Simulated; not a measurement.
Bk6+, configuration [Rn] 5f5. Calculated with a radial shooting solver on a logarithmic mesh with Libxc functionals: non-relativistic Kohn-Sham, PBE, spin-polarised, spherical densities, point nucleus; open shells are filled with parallel spins first (spin-orbit coupling, left out, can overturn this in heavy ions); relativity is left out, which matters for an element this heavy.

Unscreened Slater integrals over Kohn-Sham orbitals (hartree). They are taken over the spin-up orbitals. Empty in this configuration: 6d.

integral      value
F0(6p,6p)   0.57892
F2(6p,6p)   0.32065
F0(6p,5f)   0.67276
F2(6p,5f)   0.27720
G2(6p,5f)   0.13465
G4(6p,5f)   0.10836
F0(6p,6s)   0.60039
G1(6p,6s)   0.41826
F0(6p,5d)   0.70186
F2(6p,5d)   0.23549
G1(6p,5d)  0.060599
G3(6p,5d)  0.061646
F0(6p,6d)   0.52035
F2(6p,6d)   0.27631
G1(6p,6d)   0.33236
G3(6p,6d)   0.21213
F0(5f,5f)   0.92217
F2(5f,5f)   0.47284
F4(5f,5f)   0.31434
F6(5f,5f)   0.23295
F0(5f,6s)   0.71337
G3(5f,6s)   0.14782
F0(5f,5d)    1.0181
F2(5f,5d)   0.51402
F4(5f,5d)   0.34117
G1(5f,5d)   0.63240
G3(5f,5d)   0.39630
G5(5f,5d)   0.28489
F0(5f,6d)   0.57875
F2(5f,6d)   0.20186
F4(5f,6d)   0.10788
G1(5f,6d)  0.079703
G3(5f,6d)  0.071598
G5(5f,6d)  0.057851
F0(6s,6s)   0.62547
F0(6s,5d)   0.74841
G2(6s,5d)  0.080763
F0(6s,6d)   0.53414
G2(6s,6d)   0.23854
F0(5d,5d)    1.1539
F2(5d,5d)   0.61385
F4(5d,5d)   0.42034
F0(5d,6d)   0.59759
F2(5d,6d)   0.16463
F4(5d,6d)  0.077051
G0(5d,6d)  0.031133
G2(5d,6d)  0.041511
G4(5d,6d)  0.036265
F0(6d,6d)   0.47983
F2(6d,6d)   0.26369
F4(6d,6d)   0.18119

Derived for the open shells (J is the average intra-shell exchange parameter used in DFT+U). 5f: F4/F2 = 0.665, F6/F2 = 0.493, J = (286 F2 + 195 F4 + 250 F6)/6435 = 0.03959 hartree.

The run behind this took 0.29 s (wall time) on one thread (processor not recorded).
